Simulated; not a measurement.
**Abstraction of H: CHBrCl2 + GeH(CH2)(CH3)2 → CBrCl2 + GeH(CH3)3**

Gas-phase species: CHBrCl2 (bromodichloromethane) `ClC(Cl)Br`, singlet; GeH(CH2)(CH3)2, doublet; CBrCl2 `Cl[C](Cl)Br`, doublet; GeH(CH3)3, singlet. A radical takes H: the energy is the difference in strength between two C–H bonds in different surroundings.

Shapes, held fixed at every level: PBE0-D4/def2-TZVP. Flexible molecules stand in one conformer, not always the lowest. Programs: an electronic-structure code. The zero-point and thermal change to 298 K, harmonic and unscaled (PBE0-D4/def2-TZVP), is +2.8 kJ/mol.

```tsv
level	kind	ΔH(298 K) (kJ/mol)	less CCSD(T)/def2-TZVPP
HF/def2-TZVPP	Hartree–Fock	-19.1	+16.4
PBE-D4/def2-TZVPP	GGA	-52.1	-16.6
B3LYP-D4/def2-TZVPP	global hybrid	-44.1	-8.6
wB97M-V/def2-TZVPP	range-separated hybrid	-39.5	-4.0
B2PLYP/def2-TZVPP	double hybrid	-41.6	-6.1
CCSD/def2-SVP	coupled cluster or CI	-37.9	-2.4
CCSD(T)/def2-TZVPP	coupled cluster or CI	-35.5	0.0
```

The highest level, CCSD(T)/def2-TZVPP, gives ΔH(298 K) = -35.5 kJ/mol; the levels span -52.1 to -19.1. The column of differences is taken from that level and isn't an error. No measured value is set beside it here. Open shells run unrestricted. Relativity is left out for Br, Ge. Outer-core shells of Br, Ge are correlated, in sets that cover them unevenly.

Run times: 28 timed runs behind this (inputs of 4 to 14 atoms) took 1.5 s to 2.8 min of wall time each (median 11 s), on 2 to 4 threads of Arm Neoverse V1 or Intel Xeon Platinum 8488C (where recorded), plus one NVIDIA H100 GPU for 7 of the runs. Some hosts and some GPUs were shared with other jobs. The program was a development build.
